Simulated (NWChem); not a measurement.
|  | SMILES | formula | geometry optimised at |
|---|---|---|---|
| A | [OH][ZrH3] | ZrH4O | PBE0/def2-SVP |
| B | [CH3][W](=[O])([F])=[S] | CH3FOSW | PBE0/def2-SVP |
| C | [NH2][Zr]([NH2])([CH3])[CH3] | C2H10N2Zr | PBE-D3(BJ)/def2-SVP |
| D | I[Si](I)(I)I | SiI4 | PBE-D3(BJ)/def2-SVP |

Rank by dipole moment, lowest first, as NWChem gives it at B3LYP/def2-SVP; def2 core potentials past Kr. Flexible species stand in one conformer each, which need not be the lowest.

D (0.00 D), C (1.63 D), A (2.10 D), B (2.67 D)
